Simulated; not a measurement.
The aluminium ion Al2+, 11 electrons, occupied as [Ne] 3s1. All-electron calculation, Dirac Kohn-Sham, revPBE, spin-unpolarised, spherical densities, finite nucleus; Fermi nuclear charge, rms radius 3.061 fm. Program: a radial shooting solver on a logarithmic mesh with Libxc functionals.

Normalised radial functions P(r) = r R(r) (large component), r in bohr:

| r | 1s1/2 | 2s1/2 | 2p1/2 |
|---|---|---|---|
| 0.005521 | 0.4723 | 0.1229 | 0.0023 |
| 0.007019 | 0.5881 | 0.1530 | 0.0035 |
| 0.008923 | 0.7286 | 0.1895 | 0.0056 |
| 0.01134 | 0.8965 | 0.2329 | 0.0087 |
| 0.01442 | 1.0939 | 0.2837 | 0.0137 |
| 0.01833 | 1.3203 | 0.3416 | 0.0214 |
| 0.0233 | 1.5720 | 0.4050 | 0.0332 |
| 0.02939 | 1.8305 | 0.4683 | 0.0506 |
| 0.03736 | 2.0973 | 0.5302 | 0.0774 |
| 0.0475 | 2.3378 | 0.5788 | 0.1169 |
| 0.06038 | 2.5169 | 0.6004 | 0.1739 |
| 0.07676 | 2.5939 | 0.5772 | 0.2537 |
| 0.09758 | 2.5299 | 0.4890 | 0.3614 |
| 0.124 | 2.3024 | 0.3179 | 0.4995 |
| 0.1577 | 1.9207 | 0.0560 | 0.6657 |
| 0.2005 | 1.4367 | -0.2850 | 0.8492 |
| 0.2548 | 0.9379 | -0.6650 | 1.0284 |
| 0.324 | 0.5166 | -1.0153 | 1.1705 |
| 0.4118 | 0.2298 | -1.2517 | 1.2368 |
| 0.5236 | 0.0782 | -1.3071 | 1.1978 |
| 0.6656 | 0.0190 | -1.1673 | 1.0487 |
| 0.8461 | 0.0030 | -0.8846 | 0.8162 |
| 1.076 | 0.0003 | -0.5578 | 0.5524 |
| 1.356 | 0.0000 | -0.2914 | 0.3231 |
| 1.724 | 0.0000 | -0.1157 | 0.1517 |
| 2.192 | 0.0000 | -0.0337 | 0.0555 |
| 2.787 | 0.0000 | -0.0066 | 0.0146 |
| 3.543 | 0.0000 | -0.0008 | 0.0025 |
| 4.504 | 0.0000 | 0.0000 | 0.0003 |
| 5.725 | 0.0000 | 0.0000 | 0.0000 |
| 7.278 | 0.0000 | 0.0000 | 0.0000 |

1s1/2: eigenvalue -1532.6 eV, 0 radial nodes, <r> = 0.120 bohr, 90 % of the charge inside 0.215 bohr. 2s1/2: eigenvalue -128.86 eV, 1 radial node at r = 0.165 bohr, <r> = 0.624 bohr, 90 % of the charge inside 0.987 bohr. 2p1/2: eigenvalue -90.505 eV, 0 radial nodes, <r> = 0.599 bohr, 90 % of the charge inside 1.01 bohr.

Time and hardware: the calculation behind this needed 0.03 s on one thread (processor not recorded).
